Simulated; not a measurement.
Problem. The mean radii <r> (bohr) of the occupied orbitals of an atom or ion are listed with their occupations. Method: scalar-relativistic Kohn-Sham, exchange-only r2SCAN, spin-polarised, spherical densities, finite nucleus; meta-GGA in the generalised Kohn-Sham scheme; Fermi nuclear charge, rms radius of each element as measured or else 0.836 A^(1/3) + 0.57 fm; computed with a radial shooting solver on a logarithmic mesh with Libxc functionals.

orbital  occ.      <r>
1s up       1  0.01457
1s down     1  0.01457
2s up       1  0.06114
2s down     1  0.06114
2p up       3  0.05633
2p down     3  0.05633
3s up       1   0.1558
3s down     1   0.1557
3p up       3   0.1583
3p down     3   0.1583
3d up       5   0.1432
3d down     5   0.1432
4s up       1   0.3132
4s down     1   0.3133
4p up       3   0.3257
4p down     3   0.3258
4d up       1   0.3227

Name the element and its charge. Open shells, if any, are filled with parallel spins first.

Solution. Z = 88, radium, charge +51: Ra51+ in [Kr] 4d1. The 1s radius gives Z: for a bare nucleus <r> = (2 gamma + 1)/(2Z) with gamma = sqrt(1 - (Z/c)^2), 0.01439 bohr for Z = 88, and screening makes it slightly larger (0.01457 here). The occupations add up to 37, and the charge is Z minus that.

Cost: the run behind this took 0.2 s (wall time) on one thread (processor not recorded).
